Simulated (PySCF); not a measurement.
PySCF input for SiFCl2, SMILES F[Si](Cl)Cl, multiplicity 2, PBE/def2-TZVPD. Geometry optimised at PBE0-D3(BJ)/def2-SVP.

```python
import numpy as np
from pyscf import gto, scf, dft, lo
from pyscf.data import radii
from pyscf.prop.polarizability import uks as pol

mol = gto.M(
    atom='''
    Si    0.46628637    0.38603677    0.00000000
    F    -0.30365469    1.80715448    0.00000000
    Cl   -0.11162109   -0.63732074   -1.68515848
    Cl   -0.11162109   -0.63732074    1.68515848
    ''',
    basis='def2-TZVPD',
    charge=0,
    spin=1,
    max_memory=1600,
    verbose=4,
)
mf = dft.UKS(mol, xc='pbe').density_fit(auxbasis='def2-universal-jkfit')
mf.grids.level = 3
mf.conv_tol = 1e-10
mf.max_cycle = 100
mf.kernel()
fine, coarse = mf.grids, dft.Grids(mol).set(level=1).build(with_non0tab=True)
for _ in range(3):  # follow internal instabilities
    mf.grids = coarse
    mo, _, stable, _ = mf.stability(return_status=True, nroots=4)
    mf.grids = fine
    if stable:
        break
    mf.kernel(mf.make_rdm1(mo, mf.mo_occ))
mf.analyze()

# [left out here: the lines that compute and print the populations, bond orders and multipoles]
```

Program output:

```
PySCF version 2.14.0

[INPUT] verbose = 4
[INPUT] num. atoms = 4
[INPUT] num. electrons = 57
[INPUT] charge = 0
[INPUT] spin (= nelec alpha-beta = 2S) = 1
[INPUT] symmetry False subgroup None
[INPUT] Mole.unit = angstrom
[INPUT] Symbol           X                Y                Z      unit          X                Y                Z       unit  Magmom
[INPUT]  1 Si     0.466286370000   0.386036770000   0.000000000000 AA    0.881153534918   0.729503769312   0.000000000000 Bohr   0.0
[INPUT]  2 F     -0.303654690000   1.807154480000   0.000000000000 AA   -0.573824200540   3.415027031981   0.000000000000 Bohr   0.0
[INPUT]  3 Cl    -0.111621090000  -0.637320740000  -1.685158480000 AA   -0.210933289825  -1.204361652105  -3.184488003688 Bohr   0.0
[INPUT]  4 Cl    -0.111621090000  -0.637320740000   1.685158480000 AA   -0.210933289825  -1.204361652105   3.184488003688 Bohr   0.0

nuclear repulsion = 263.656969712361
number of shells = 61
number of NR pGTOs = 268
number of NR cGTOs = 175
basis = def2-TZVPD
ecp = {}


[settings echo left out]
init E= -1309.64121366609
  alpha nocc = 29  HOMO = -0.19377589464677  LUMO = -0.0356794789974513
  beta  nocc = 28  HOMO = -0.340098494983881  LUMO = -0.193775894646784

WARN: HOMO -0.19377589464677 >= LUMO -0.193775894646784

cycle= 1 E= -1309.25047193126  delta_E= 0.391  |g|= 0.458  |ddm|= 1.31
  alpha nocc = 29  HOMO = -0.2258530530089  LUMO = -0.0303320207641286
  beta  nocc = 28  HOMO = -0.251223307914581  LUMO = -0.180408669523686
  HOMO = -0.225853053009  LUMO = -0.180408669524  gap/eV = 1.23660
cycle= 2 E= -1308.87577739297  delta_E= 0.375  |g|= 1.15  |ddm|= 0.96
  alpha nocc = 29  HOMO = -0.224785310503805  LUMO = -0.0223276121069556
  beta  nocc = 28  HOMO = -0.289162076101502  LUMO = -0.169888875425244
  HOMO = -0.224785310504  LUMO = -0.169888875425  gap/eV = 1.49381
cycle= 3 E= -1309.320539685  delta_E= -0.445  |g|= 0.123  |ddm|= 0.641
  alpha nocc = 29  HOMO = -0.224827071299131  LUMO = -0.0263657298706243
  beta  nocc = 28  HOMO = -0.311191410823596  LUMO = -0.166644932716743
  HOMO = -0.224827071299  LUMO = -0.166644932717  gap/eV = 1.58322
cycle= 4 E= -1309.32600499897  delta_E= -0.00547  |g|= 0.0659  |ddm|= 0.153
  alpha nocc = 29  HOMO = -0.230070699629273  LUMO = -0.0271882526334697
  beta  nocc = 28  HOMO = -0.306809187596357  LUMO = -0.169477522480456
  HOMO = -0.230070699629  LUMO = -0.16947752248  gap/eV = 1.64882
cycle= 5 E= -1309.32766897507  delta_E= -0.00166  |g|= 0.0194  |ddm|= 0.0583
  alpha nocc = 29  HOMO = -0.22794379687415  LUMO = -0.0252657282346893
  beta  nocc = 28  HOMO = -0.305542173430573  LUMO = -0.166388247712469
  HOMO = -0.227943796874  LUMO = -0.166388247712  gap/eV = 1.67501
cycle= 6 E= -1309.32786800626  delta_E= -0.000199  |g|= 0.00563  |ddm|= 0.017
  alpha nocc = 29  HOMO = -0.228408490319133  LUMO = -0.0256465101313555
  beta  nocc = 28  HOMO = -0.305675535457472  LUMO = -0.166394336725155
  HOMO = -0.228408490319  LUMO = -0.166394336725  gap/eV = 1.68749
cycle= 7 E= -1309.32788252008  delta_E= -1.45e-05  |g|= 0.00087  |ddm|= 0.00384
  alpha nocc = 29  HOMO = -0.22842325800395  LUMO = -0.0255515671880678
  beta  nocc = 28  HOMO = -0.305563125182012  LUMO = -0.166274721633442
  HOMO = -0.228423258004  LUMO = -0.166274721633  gap/eV = 1.69115
cycle= 8 E= -1309.32788284872  delta_E= -3.29e-07  |g|= 0.000393  |ddm|= 0.00095
  alpha nocc = 29  HOMO = -0.228427308289035  LUMO = -0.0255618998904107
  beta  nocc = 28  HOMO = -0.305569979391889  LUMO = -0.166239343089636
  HOMO = -0.228427308289  LUMO = -0.16623934309  gap/eV = 1.69222
cycle= 9 E= -1309.3278829298  delta_E= -8.11e-08  |g|= 0.000109  |ddm|= 0.000284
  alpha nocc = 29  HOMO = -0.228436847566854  LUMO = -0.0255664437273819
  beta  nocc = 28  HOMO = -0.305580592089179  LUMO = -0.166243157305971
  HOMO = -0.228436847567  LUMO = -0.166243157306  gap/eV = 1.69238
cycle= 10 E= -1309.32788293486  delta_E= -5.06e-09  |g|= 1.32e-05  |ddm|= 8.68e-05
  alpha nocc = 29  HOMO = -0.228435255796676  LUMO = -0.0255649493646795
  beta  nocc = 28  HOMO = -0.305577841084729  LUMO = -0.16623972471308
  HOMO = -0.228435255797  LUMO = -0.166239724713  gap/eV = 1.69243
cycle= 11 E= -1309.32788293491  delta_E= -5.59e-11  |g|= 9.5e-06  |ddm|= 1.64e-05
  alpha nocc = 29  HOMO = -0.228436158050137  LUMO = -0.0255650032900974
  beta  nocc = 28  HOMO = -0.305578525748916  LUMO = -0.16624028688323
  HOMO = -0.22843615805  LUMO = -0.166240286883  gap/eV = 1.69244
Extra cycle  E= -1309.32788293484  delta_E= 7.28e-11  |g|= 1.82e-05  |ddm|= 1.39e-05
converged SCF energy = -1309.32788293484  <S^2> = 0.75181164  2S+1 = 2.0018108
tot grids = 24344
uhf_internal: lowest eigs of H = [1.00674338 1.0079127  1.01048367 1.01327149]
<class 'pyscf.df.df_jk.DFUKS'> wavefunction is stable in the internal stability analysis
**** SCF Summaries ****
Total Energy =                       -1309.327882934841455
Nuclear Repulsion Energy =             263.656969712361331
[...]
pop of  0 Si 4px       0.00298 | 0.00234
pop of  0 Si 4py       0.00546 | 0.00541
pop of  0 Si 4pz       0.00711 | 0.00700
pop of  0 Si 5px       0.00023 | 0.00020
pop of  0 Si 5py       0.00132 | 0.00132
pop of  0 Si 5pz       0.00051 | 0.00052
pop of  0 Si 6px       0.00005 | 0.00002
pop of  0 Si 6py       0.00008 | 0.00008
pop of  0 Si 6pz       0.00002 | 0.00002
pop of  0 Si 3dxy      0.00607 | 0.00576
pop of  0 Si 3dyz      0.00735 | 0.00745
pop of  0 Si 3dz^2     0.00799 | 0.00666
pop of  0 Si 3dxz      0.00597 | 0.00599
pop of  0 Si 3dx2-y2    0.01356 | 0.00606
pop of  0 Si 4dxy      0.00075 | 0.00078
pop of  0 Si 4dyz      0.00181 | 0.00181
pop of  0 Si 4dz^2     0.00129 | 0.00136
pop of  0 Si 4dxz      0.00063 | 0.00065
pop of  0 Si 4dx2-y2    0.00073 | 0.00080
pop of  0 Si 5dxy      0.00048 | 0.00045
pop of  0 Si 5dyz      0.00057 | 0.00057
pop of  0 Si 5dz^2     0.00055 | 0.00044
pop of  0 Si 5dxz      0.00013 | 0.00014
pop of  0 Si 5dx2-y2    0.00031 | 0.00015
pop of  0 Si 4f-3      0.00049 | 0.00067
pop of  0 Si 4f-2      0.00024 | 0.00030
pop of  0 Si 4f-1      0.00076 | 0.00079
pop of  0 Si 4f+0      0.00071 | 0.00082
pop of  0 Si 4f+1      0.00026 | 0.00030
pop of  0 Si 4f+2      0.00045 | 0.00054
pop of  0 Si 4f+3      0.00029 | 0.00031
pop of  1 F 1s        0.99998 | 0.99998
pop of  1 F 2s        0.92763 | 0.92543
pop of  1 F 3s        0.00151 | 0.00138
pop of  1 F 4s        0.00075 | 0.00042
pop of  1 F 5s        0.00077 | 0.00026
pop of  1 F 6s        0.00041 | 0.00012
pop of  1 F 2px       0.95477 | 0.90761
pop of  1 F 2py       0.90043 | 0.89637
pop of  1 F 2pz       0.95508 | 0.95641
pop of  1 F 3px       0.00249 | 0.00063
pop of  1 F 3py       0.00068 | 0.00058
pop of  1 F 3pz       0.00162 | 0.00159
pop of  1 F 4px       0.00044 | 0.00046
pop of  1 F 4py       0.00064 | 0.00046
pop of  1 F 4pz       0.00038 | 0.00039
pop of  1 F 5px       0.00059 | 0.00045
pop of  1 F 5py       0.00028 | 0.00028
pop of  1 F 5pz       0.00046 | 0.00047
pop of  1 F 3dxy      0.00184 | 0.00167
pop of  1 F 3dyz      0.00094 | 0.00094
pop of  1 F 3dz^2     0.00066 | 0.00066
pop of  1 F 3dxz      0.00030 | 0.00029
pop of  1 F 3dx2-y2    0.00144 | 0.00144
pop of  1 F 4dxy      0.00081 | 0.00057
pop of  1 F 4dyz      0.00039 | 0.00039
pop of  1 F 4dz^2     0.00025 | 0.00024
pop of  1 F 4dxz      0.00014 | 0.00014
pop of  1 F 4dx2-y2    0.00053 | 0.00055
pop of  1 F 5dxy      0.00031 | 0.00021
pop of  1 F 5dyz      0.00012 | 0.00012
pop of  1 F 5dz^2     0.00021 | 0.00012
pop of  1 F 5dxz      0.00007 | 0.00007
pop of  1 F 5dx2-y2    0.00015 | 0.00015
pop of  1 F 4f-3      0.00003 | 0.00003
pop of  1 F 4f-2      0.00002 | 0.00001
pop of  1 F 4f-1      0.00003 | 0.00003
pop of  1 F 4f+0      0.00001 | 0.00001
pop of  1 F 4f+1      0.00001 | 0.00001
pop of  1 F 4f+2      0.00001 | 0.00001
pop of  1 F 4f+3      0.00006 | 0.00005
pop of  2 Cl 1s        0.99999 | 0.99999
pop of  2 Cl 2s        0.99982 | 0.99982
pop of  2 Cl 3s        0.93378 | 0.93264
pop of  2 Cl 4s        0.00168 | 0.00117
pop of  2 Cl 5s        0.00097 | 0.00038
pop of  2 Cl 6s        0.00041 | 0.00011
pop of  2 Cl 2px       0.99995 | 0.99994
pop of  2 Cl 2py       0.99994 | 0.99994
pop of  2 Cl 2pz       0.99994 | 0.99994
pop of  2 Cl 3px       0.95670 | 0.89413
pop of  2 Cl 3py       0.91419 | 0.89920
pop of  2 Cl 3pz       0.83680 | 0.81743
pop of  2 Cl 4px       0.00166 | 0.00052
pop of  2 Cl 4py       0.00094 | 0.00087
pop of  2 Cl 4pz       0.00136 | 0.00128
pop of  2 Cl 5px       0.00018 | 0.00018
pop of  2 Cl 5py       0.00026 | 0.00020
pop of  2 Cl 5pz       0.00037 | 0.00021
pop of  2 Cl 6px       0.00016 | 0.00011
pop of  2 Cl 6py       0.00012 | 0.00010
pop of  2 Cl 6pz       0.00012 | 0.00009
pop of  2 Cl 7px       0.00003 | 0.00002
pop of  2 Cl 7py       0.00005 | 0.00005
pop of  2 Cl 7pz       0.00010 | 0.00009
pop of  2 Cl 3dxy      0.00093 | 0.00104
pop of  2 Cl 3dyz      0.00376 | 0.00388
pop of  2 Cl 3dz^2     0.00312 | 0.00301
pop of  2 Cl 3dxz      0.00201 | 0.00238
pop of  2 Cl 3dx2-y2    0.00088 | 0.00076
pop of  2 Cl 4dxy      0.00015 | 0.00013
pop of  2 Cl 4dyz      0.00028 | 0.00028
pop of  2 Cl 4dz^2     0.00038 | 0.00039
pop of  2 Cl 4dxz      0.00029 | 0.00015
pop of  2 Cl 4dx2-y2    0.00018 | 0.00016
pop of  2 Cl 5dxy      0.00007 | 0.00008
pop of  2 Cl 5dyz      0.00022 | 0.00014
pop of  2 Cl 5dz^2     0.00012 | 0.00012
pop of  2 Cl 5dxz      0.00009 | 0.00010
pop of  2 Cl 5dx2-y2    0.00012 | 0.00008
pop of  2 Cl 4f-3      0.00003 | 0.00002
pop of  2 Cl 4f-2      0.00020 | 0.00015
pop of  2 Cl 4f-1      0.00032 | 0.00030
pop of  2 Cl 4f+0      0.00017 | 0.00016
pop of  2 Cl 4f+1      0.00017 | 0.00013
pop of  2 Cl 4f+2      0.00015 | 0.00013
pop of  2 Cl 4f+3      0.00004 | 0.00003
pop of  3 Cl 1s        0.99999 | 0.99999
pop of  3 Cl 2s        0.99982 | 0.99982
pop of  3 Cl 3s        0.93378 | 0.93264
pop of  3 Cl 4s        0.00168 | 0.00117
pop of  3 Cl 5s        0.00097 | 0.00038
pop of  3 Cl 6s        0.00041 | 0.00011
pop of  3 Cl 2px       0.99995 | 0.99994
pop of  3 Cl 2py       0.99994 | 0.99994
pop of  3 Cl 2pz       0.99994 | 0.99994
pop of  3 Cl 3px       0.95670 | 0.89413
pop of  3 Cl 3py       0.91419 | 0.89920
pop of  3 Cl 3pz       0.83680 | 0.81743
pop of  3 Cl 4px       0.00166 | 0.00052
pop of  3 Cl 4py       0.00094 | 0.00087
pop of  3 Cl 4pz       0.00136 | 0.00128
pop of  3 Cl 5px       0.00018 | 0.00018
pop of  3 Cl 5py       0.00026 | 0.00020
pop of  3 Cl 5pz       0.00037 | 0.00021
pop of  3 Cl 6px       0.00016 | 0.00011
pop of  3 Cl 6py       0.00012 | 0.00010
pop of  3 Cl 6pz       0.00012 | 0.00009
pop of  3 Cl 7px       0.00003 | 0.00002
pop of  3 Cl 7py       0.00005 | 0.00005
pop of  3 Cl 7pz       0.00010 | 0.00009
pop of  3 Cl 3dxy      0.00093 | 0.00104
pop of  3 Cl 3dyz      0.00376 | 0.00388
pop of  3 Cl 3dz^2     0.00312 | 0.00301
pop of  3 Cl 3dxz      0.00201 | 0.00238
pop of  3 Cl 3dx2-y2    0.00088 | 0.00076
pop of  3 Cl 4dxy      0.00015 | 0.00013
pop of  3 Cl 4dyz      0.00028 | 0.00028
pop of  3 Cl 4dz^2     0.00038 | 0.00039
pop of  3 Cl 4dxz      0.00029 | 0.00015
pop of  3 Cl 4dx2-y2    0.00018 | 0.00016
pop of  3 Cl 5dxy      0.00007 | 0.00008
pop of  3 Cl 5dyz      0.00022 | 0.00014
pop of  3 Cl 5dz^2     0.00012 | 0.00012
pop of  3 Cl 5dxz      0.00009 | 0.00010
pop of  3 Cl 5dx2-y2    0.00012 | 0.00008
pop of  3 Cl 4f-3      0.00003 | 0.00002
pop of  3 Cl 4f-2      0.00020 | 0.00015
pop of  3 Cl 4f-1      0.00032 | 0.00030
pop of  3 Cl 4f+0      0.00017 | 0.00016
pop of  3 Cl 4f+1      0.00017 | 0.00013
pop of  3 Cl 4f+2      0.00015 | 0.00013
pop of  3 Cl 4f+3      0.00004 | 0.00003
In total            29.00000 | 28.00000
 [note: PySCF takes these on meta-Lowdin orbitals]
 ** Mulliken atomic charges   ( Nelec_alpha | Nelec_beta ) **
charge of  0Si =      0.90870  (     6.91639      6.17491 )
charge of  1F =     -0.45827  (     4.75725      4.70102 )
charge of  2Cl =     -0.22521  (     8.66318      8.56204 )
charge of  3Cl =     -0.22521  (     8.66318      8.56204 )
Dipole moment(X, Y, Z, Debye):  0.76799, -0.30772, -0.00000
Mulliken charges [ 0.5177 -0.1847 -0.1665 -0.1665] spin [0.7435 0.0416 0.1075 0.1075]
lowdin charges [-0.2322 -0.2531  0.2427  0.2427] spin [0.587  0.1132 0.1499 0.1499]
meta_lowdin charges [ 0.9087 -0.4583 -0.2252 -0.2252] spin [0.7415 0.0562 0.1011 0.1011]
bond order Si1-F2: Mayer 1.095, Wiberg (Lowdin) 1.985
bond order Si1-Cl3: Mayer 1.215, Wiberg (Lowdin) 2.117
bond order F2-Cl3: Mayer 0.026, Wiberg (Lowdin) 0.279
bond order Si1-Cl4: Mayer 1.215, Wiberg (Lowdin) 2.117
bond order F2-Cl4: Mayer 0.026, Wiberg (Lowdin) 0.279
bond order Cl3-Cl4: Mayer 0.056, Wiberg (Lowdin) 0.324
dipole / D [ 0.768  -0.3077 -0.    ] traceless quadrupole (Buckingham) / D A [[ 1.6636  1.7596  0.    ]
 [ 1.7596 -2.0804  0.    ]
 [ 0.      0.      0.4168]]
ESP charges [ 0.245  -0.1335 -0.0558 -0.0558]
Isotropic polarizability 57.9287397236
Polarizability anisotropy 21.3563571872
 [note: this anisotropy is taken from the diagonal elements only; the tensor also has an xy element of 3.57 bohr^3 in these axes, so the full, rotation-invariant anisotropy is somewhat larger]
```

Self-consistency was reached.
